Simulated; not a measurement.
`C=C[CH2][Al]([F])[F]` + H₂ → `[F][AlH][F]` + propene at 298.15 K and 1 bar (hydrogenolysis of the Al–C bond).

Isolated molecules relaxed with PBE0-D4/def2-TZVP; ΔE leaves out vibrations. CBS: MP2 limit from def2 TZ/QZ plus the TZ coupled-cluster correction, frozen cores. This one scheme is used for every species. One conformer a species, not always the lowest.

```tsv
species	CCSD(T)/CBS energy (Eh)	H − E (kJ/mol)	S (J/(mol·K))
`C=C[CH2][Al]([F])[F]`	-558.91415	219.5	360.8
H₂	-1.17544	35.1	130.4
`[F][AlH][F]`	-442.35155	43.3	264.7
`C=CC`	-117.74610	222.5	264.5
```

H − E and S are ideal-gas, rigid-rotor, harmonic terms from PBE0-D4/def2-TZVP, for one conformer and one mirror image of each species. The MP2-based limit puts H₂ 0.8 mEh under its directly extrapolated value; such offsets cancel only in part. 1 Eh = 2625.50 kJ/mol, R = 8.31446 J/(mol·K).

**Question.** By hand: ΔE, ΔH, ΔS and ΔG.

**Answer.** ΔE = (-442.35155) + (-117.74610) − (-558.91415) − (-1.17544) = -0.00806 Eh = -21.2 kJ/mol. Δ(H − E) = 43.3 + 222.5 − 219.5 − 35.1 = 11.2, so ΔH = -10.0 kJ/mol. ΔS = 264.7 + 264.5 − 360.8 − 130.4 = 38.0 J/(mol·K). ΔG = -10.0 − 298.15 × (38.0)/1000 = -21.3 kJ/mol.

**Question.** By hand: the equilibrium constant, and the temperature at which ΔG would vanish if ΔH and ΔS stayed fixed.

**Answer.** log₁₀ K = −ΔG/(RT ln 10) = 3.7. ΔH and −TΔS have one sign here, so there is no such temperature.

TΔS isn't small against ΔH here. A doubt of 5 kJ/mol in ΔE shifts log₁₀ K by 0.9 here. Other conformers and mirror images would add mixing entropy, several J/(mol·K) or more a flexible species. These are equilibria of isolated gas molecules and say nothing of rates. Largest T1 diagnostic: 0.013 (customary marks: 0.02 for closed shells, 0.045 for open ones).

Wall-clock times of runs on species here (2 to 11 atoms): PBE0-D4/def2-TZVP relaxation (4 runs), 0.15 to 45 s each; PBE0-D4/def2-TZVP vibrational analysis (4 runs), 0.15 s to 2.7 min each. They ran on 2 to 4 threads of Arm Neoverse V2 (where recorded). Some hosts were shared, and the program was a development build.
